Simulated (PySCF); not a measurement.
**¹⁷O chemical shifts**

- coordinates at the GFN2-xTB level
- PBE0/pcSseg-1 with gauge-including orbitals
- program: PySCF
- rapidly exchanging positions averaged, non-relativistic, no solvent model, one conformer

Shieldings were converted by a linear fit to measured shifts: ¹⁷O (scatter 10.7 ppm rms, 12.2 ppm with the 3 outliers that the fit left out vs liquid water, solution or neat liquid). A few per cent of atoms miss by over 2 rms, more outside the fitted compound classes.

(1) Give the ¹⁷O shifts of `C/C=C(/C)[C@@H](CC#N)OC`, `C=N/C(=C/C(F)(F)F)OC`, `C=C/C(C)=C(\OC)C(=O)Cl`, `C/C=P\COC`.

(2) Order these by ¹⁷O shift, lowest first.
A. CCP1(=O)CC1
B. O=[PH]1CCCC1
C. C=CCNC(=O)C(F)(F)F

Results:

(1) 
| compound | environment | δ (ppm) |
| --- | --- | --- |
| C/C=C(/C)[C@@H](CC#N)OC | ether oxygen | 9.1 |
| C=N/C(=C/C(F)(F)F)OC | ether oxygen | 69.6 |
| [CH2:1]=[CH:2]/[C:3]([CH3:4])=[C:5](\[O:6][CH3:7])[C:8](=[O:9])[Cl:10] | O9: carbonyl oxygen | 493.2 |
| [CH2:1]=[CH:2]/[C:3]([CH3:4])=[C:5](\[O:6][CH3:7])[C:8](=[O:9])[Cl:10] | O6: ether oxygen | 37.7 |
| C/C=P\COC | ether oxygen | -6.1 |

(2) A (-7.4 ppm, P=O oxygen), B (52.8 ppm, P=O oxygen), C (316.7 ppm, amide-type carbonyl oxygen).

In solution the two oxygens of a carboxylic acid give one averaged line by proton exchange, and hydrogen bonding shields acid and N–H amide carbonyl oxygens by tens of ppm; neither is in these numbers.

Timing: 7 timed runs behind this (PBE0/pcSseg-1 NMR shielding; inputs of 15 to 23 atoms) took 14 s to 2.3 min of wall time each (median 47 s), on one thread of various Arm Neoverse and Intel Xeon processors (where recorded). Some hosts were shared with other jobs.
